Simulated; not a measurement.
`[F][GaH][ZnH]` + H₂O → `[OH][GaH][F]` + `[ZnH2]` at 700 K and 1 bar (formal hydrolysis of a Ga–Zn bond).

Gas-phase electronic energies from the program, PBE0-D4/def2-TZVP geometries. CCSD(T)/CBS adds triple-zeta CCSD(T) − MP2 to the extrapolated MP2 energy (def2 sets, frozen cores). This one scheme is used for every species. For Ga outer-core shells are correlated without core-valence functions, which leaves a few kJ/mol of doubt a bond. Scalar relativity is left out up to krypton. Each species was taken in one conformer, which may not be the lowest.

```tsv
species	CCSD(T)/CBS energy (Eh)	H − E (kJ/mol)	S (J/(mol·K))
`[F][GaH][ZnH]`	-3803.33961	90.3	393.1
H₂O	-76.37941	80.5	218.4
`[OH][GaH][F]`	-2100.17635	104.9	355.2
`[ZnH2]`	-1779.54550	57.4	237.3
```

H − E and S are ideal-gas, rigid-rotor, harmonic terms from PBE0-D4/def2-TZVP, for one conformer and one mirror image of each species. 1 Eh = 2625.50 kJ/mol, R = 8.31446 J/(mol·K).

Q: By hand: ΔE, ΔH, ΔS and ΔG.

A: ΔE = (-2100.17635) + (-1779.54550) − (-3803.33961) − (-76.37941) = -0.00283 Eh = -7.4 kJ/mol. Δ(H − E) = 104.9 + 57.4 − 90.3 − 80.5 = -8.5, so ΔH = -15.9 kJ/mol. ΔS = 355.2 + 237.3 − 393.1 − 218.4 = -19.0 J/(mol·K). ΔG = -15.9 − 700 × (-19.0)/1000 = -2.6 kJ/mol.

Q: By hand: the equilibrium constant, and the temperature at which ΔG would vanish if ΔH and ΔS stayed fixed.

A: log₁₀ K = −ΔG/(RT ln 10) = 0.2. ΔG = 0 at ΔH/ΔS = 837 K, though so small a ΔS makes that figure unsure.

TΔS isn't small against ΔH here. The sign of ΔG lies within the doubt. A doubt of 5 kJ/mol in ΔE shifts log₁₀ K by 0.4 here. Other conformers and mirror images would add mixing entropy, several J/(mol·K) or more a flexible species. These are equilibria of isolated gas molecules and say nothing of rates. Largest T1 diagnostic: 0.016 (customary marks: 0.02 for closed shells, 0.045 for open ones).

Wall-clock times of runs on species here (3 to 5 atoms): PBE0-D4/def2-TZVP relaxation (4 runs), 0.8 to 19 s each; PBE0-D4/def2-TZVP vibrational analysis (4 runs), 0.8 to 61 s each. They ran on 2 threads of Arm Neoverse V2 (where recorded). Some hosts were shared with other jobs. The program was a development build.
